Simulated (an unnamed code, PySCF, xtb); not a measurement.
Intermolecular potential of C2H7AlO ··· H3N (SMILES [CH3][Al]([CH3])[OH] and N), singlet. Monomers: optimised at B3LYP-D3(BJ) (def2-TZVP), held rigid. Orientation: lowest of the rigid-body minima from ten starts at GFN2-xTB (searched outside a hard wall at short contacts). Only R, the distance of the centres of mass, is varied, so the lowest point isn't the relaxed dimer. The shortest distances reach bonding range, where SAPT0 and rigid monomers are unreliable.

GFN1-xTB (xtb); RKS-B3LYP/6-31G* = restricted B3LYP/6-31G*, spherical d, no counterpoise correction in PySCF; RKS-BP86/6-31G* = restricted BP86/6-31G*, spherical d, no counterpoise correction (PySCF); CCSD(T)/aug-cc-pVDZ = CCSD(T) on RHF/aug-cc-pVDZ, frozen core, counterpoise-corrected run with the unnamed code.

Interaction energies in kJ/mol; the last columns give the difference from CCSD(T):

```json
[
 {"R / Å": "1.91", "GFN1-xTB": "6.31", "RKS-B3LYP/6-31G*": "-11.59", "RKS-BP86/6-31G*": "-9.81", "CCSD(T)/aug-cc-pVDZ": "13.01", "GFN1-xTB − CCSD(T)/aug-cc-pVDZ": "-6.70", "RKS-B3LYP/6-31G* − CCSD(T)/aug-cc-pVDZ": "-24.60", "RKS-BP86/6-31G* − CCSD(T)/aug-cc-pVDZ": "-22.82"},
 {"R / Å": "2.14", "GFN1-xTB": "-44.70", "RKS-B3LYP/6-31G*": "-60.36", "RKS-BP86/6-31G*": "-58.83", "CCSD(T)/aug-cc-pVDZ": "-44.28", "GFN1-xTB − CCSD(T)/aug-cc-pVDZ": "-0.42", "RKS-B3LYP/6-31G* − CCSD(T)/aug-cc-pVDZ": "-16.08", "RKS-BP86/6-31G* − CCSD(T)/aug-cc-pVDZ": "-14.55"},
 {"R / Å": "2.32", "GFN1-xTB": "-57.74", "RKS-B3LYP/6-31G*": "-66.76", "RKS-BP86/6-31G*": "-65.46", "CCSD(T)/aug-cc-pVDZ": "-54.63", "GFN1-xTB − CCSD(T)/aug-cc-pVDZ": "-3.11", "RKS-B3LYP/6-31G* − CCSD(T)/aug-cc-pVDZ": "-12.13", "RKS-BP86/6-31G* − CCSD(T)/aug-cc-pVDZ": "-10.84"},
 {"R / Å": "2.49", "GFN1-xTB": "-59.65", "RKS-B3LYP/6-31G*": "-63.01", "RKS-BP86/6-31G*": "-61.79", "CCSD(T)/aug-cc-pVDZ": "-53.26", "GFN1-xTB − CCSD(T)/aug-cc-pVDZ": "-6.39", "RKS-B3LYP/6-31G* − CCSD(T)/aug-cc-pVDZ": "-9.75", "RKS-BP86/6-31G* − CCSD(T)/aug-cc-pVDZ": "-8.54"},
 {"R / Å": "2.68", "GFN1-xTB": "-55.76", "RKS-B3LYP/6-31G*": "-54.95", "RKS-BP86/6-31G*": "-53.62", "CCSD(T)/aug-cc-pVDZ": "-46.93", "GFN1-xTB − CCSD(T)/aug-cc-pVDZ": "-8.83", "RKS-B3LYP/6-31G* − CCSD(T)/aug-cc-pVDZ": "-8.01", "RKS-BP86/6-31G* − CCSD(T)/aug-cc-pVDZ": "-6.69"},
 {"R / Å": "3.00", "GFN1-xTB": "-44.25", "RKS-B3LYP/6-31G*": "-40.82", "RKS-BP86/6-31G*": "-39.07", "CCSD(T)/aug-cc-pVDZ": "-34.52", "GFN1-xTB − CCSD(T)/aug-cc-pVDZ": "-9.73", "RKS-B3LYP/6-31G* − CCSD(T)/aug-cc-pVDZ": "-6.29", "RKS-BP86/6-31G* − CCSD(T)/aug-cc-pVDZ": "-4.55"},
 {"R / Å": "3.34", "GFN1-xTB": "-32.36", "RKS-B3LYP/6-31G*": "-29.10", "RKS-BP86/6-31G*": "-27.00", "CCSD(T)/aug-cc-pVDZ": "-23.81", "GFN1-xTB − CCSD(T)/aug-cc-pVDZ": "-8.56", "RKS-B3LYP/6-31G* − CCSD(T)/aug-cc-pVDZ": "-5.30", "RKS-BP86/6-31G* − CCSD(T)/aug-cc-pVDZ": "-3.19"},
 {"R / Å": "3.80", "GFN1-xTB": "-20.73", "RKS-B3LYP/6-31G*": "-18.60", "RKS-BP86/6-31G*": "-16.51", "CCSD(T)/aug-cc-pVDZ": "-14.17", "GFN1-xTB − CCSD(T)/aug-cc-pVDZ": "-6.56", "RKS-B3LYP/6-31G* − CCSD(T)/aug-cc-pVDZ": "-4.43", "RKS-BP86/6-31G* − CCSD(T)/aug-cc-pVDZ": "-2.35"},
 {"R / Å": "4.54", "GFN1-xTB": "-9.92", "RKS-B3LYP/6-31G*": "-9.32", "RKS-BP86/6-31G*": "-8.10", "CCSD(T)/aug-cc-pVDZ": "-6.26", "GFN1-xTB − CCSD(T)/aug-cc-pVDZ": "-3.66", "RKS-B3LYP/6-31G* − CCSD(T)/aug-cc-pVDZ": "-3.06", "RKS-BP86/6-31G* − CCSD(T)/aug-cc-pVDZ": "-1.84"},
 {"R / Å": "5.55", "GFN1-xTB": "-3.00", "RKS-B3LYP/6-31G*": "-2.68", "RKS-BP86/6-31G*": "-2.33", "CCSD(T)/aug-cc-pVDZ": "-2.31", "GFN1-xTB − CCSD(T)/aug-cc-pVDZ": "-0.70", "RKS-B3LYP/6-31G* − CCSD(T)/aug-cc-pVDZ": "-0.37", "RKS-BP86/6-31G* − CCSD(T)/aug-cc-pVDZ": "-0.03"},
 {"R / Å": "6.80", "GFN1-xTB": "-0.48", "RKS-B3LYP/6-31G*": "-0.54", "RKS-BP86/6-31G*": "-0.42", "CCSD(T)/aug-cc-pVDZ": "-0.84", "GFN1-xTB − CCSD(T)/aug-cc-pVDZ": "0.36", "RKS-B3LYP/6-31G* − CCSD(T)/aug-cc-pVDZ": "0.31", "RKS-BP86/6-31G* − CCSD(T)/aug-cc-pVDZ": "0.43"}
]
```

GFN1-xTB is furthest from CCSD(T)/aug-cc-pVDZ at 3.00 (-9.73 kJ/mol, below); its mean absolute difference over the points is 5.00 kJ/mol.

RKS-B3LYP/6-31G* is furthest from CCSD(T)/aug-cc-pVDZ at 1.91 (-24.60 kJ/mol, below); its mean absolute difference over the points is 8.21 kJ/mol.

RKS-BP86/6-31G* is furthest from CCSD(T)/aug-cc-pVDZ at 1.91 (-22.82 kJ/mol, below); its mean absolute difference over the points is 6.89 kJ/mol.
